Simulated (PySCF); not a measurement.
Magnetisability: `C=C[C@H]1C=CC1=O`, C6H6O

Molfile (atoms numbered from 1):
```
C6H6O
     RDKit          3D

 13 13  0  0  0  0  0  0  0  0999 V2000
    2.1986    0.5650    0.7775 C   0  0  0  0  0  0  0  0  0  0  0  0
    1.0349   -0.0595    0.8120 C   0  0  0  0  0  0  0  0  0  0  0  0
   -0.0416    0.1254   -0.1989 C   0  0  1  0  0  0  0  0  0  0  0  0
   -0.9012   -1.0846   -0.5125 C   0  0  0  0  0  0  0  0  0  0  0  0
   -2.0378   -0.5810   -0.0112 C   0  0  0  0  0  0  0  0  0  0  0  0
   -1.3861    0.6835    0.3759 C   0  0  0  0  0  0  0  0  0  0  0  0
   -1.6981    1.7033    0.9110 O   0  0  0  0  0  0  0  0  0  0  0  0
    2.4533    1.2455   -0.0183 H   0  0  0  0  0  0  0  0  0  0  0  0
    2.9407    0.4263    1.5444 H   0  0  0  0  0  0  0  0  0  0  0  0
    0.7936   -0.7334    1.6239 H   0  0  0  0  0  0  0  0  0  0  0  0
    0.3253    0.6768   -1.0669 H   0  0  0  0  0  0  0  0  0  0  0  0
   -0.6406   -2.0227   -0.9683 H   0  0  0  0  0  0  0  0  0  0  0  0
   -3.0454   -0.9440    0.0779 H   0  0  0  0  0  0  0  0  0  0  0  0
  1  2  2  0
  2  3  1  0
  3  4  1  0
  4  5  2  0
  5  6  1  0
  6  7  2  0
  6  3  1  0
  1  8  1  0
  1  9  1  0
  2 10  1  0
  3 11  1  6
  4 12  1  0
  5 13  1  0
M  END
```

Method: PySCF 2.14.0, GIAO B97-2/pcSseg-1 magnetisability, rotational g tensor and spin-rotation constants, non-relativistic, gas phase. Geometry: GFN2-xTB.

**Question.** What are the magnetisability and the molar susceptibility?

**Answer.** Isotropic -753 × 10⁻³⁰ J/T², or -45.4 × 10⁻⁶ cm³/mol; principal values -877, -723, -660 × 10⁻³⁰ J/T², anisotropy 193 × 10⁻³⁰ J/T² (root of half the summed squared differences of the principal values). The susceptibility is in cgs units.

**Question.** Split it along the inertial axes a, b, c into diamagnetic and paramagnetic parts about the centre of mass, with the quadrupole moment.

**Answer.** 
```csv
axis,χ (10⁻⁶ cm³/mol),diamagnetic (10⁻⁶ cm³/mol),paramagnetic (10⁻⁶ cm³/mol),summed x² of all electrons (Å²),quadrupole Θ (D Å)
a,-45.3,-327.0,281.7,129.2,+3.15
b,-40.1,-621.0,580.9,59.9,-5.56
c,-50.7,-802.0,751.3,17.2,+2.41
```
Anisotropies 2χaa − χbb − χcc = +0.3 and 2χbb − χaa − χcc = +15.9 × 10⁻⁶ cm³/mol. Θ is traceless in Buckingham's convention.

**Question.** And the rotational g tensor?

**Answer.** 
| axis | rotational constant (GHz) | g | nuclear part | electronic part |
| --- | --- | --- | --- | --- |
| a | 4.8255 | -0.0660 | 0.5726 | -0.6386 |
| b | 2.2506 | -0.0309 | 0.5834 | -0.6142 |
| c | 1.6524 | -0.0180 | 0.5652 | -0.5832 |

Asymmetric top; isotopes 12C, 1H, 16O; no vibrational averaging.

Time and hardware: the PySCF run behind this (13 atoms in its input) took 28 s of wall time on one thread of Arm Neoverse N1, with a peak memory of 0.73 GiB. The host was shared with other jobs.
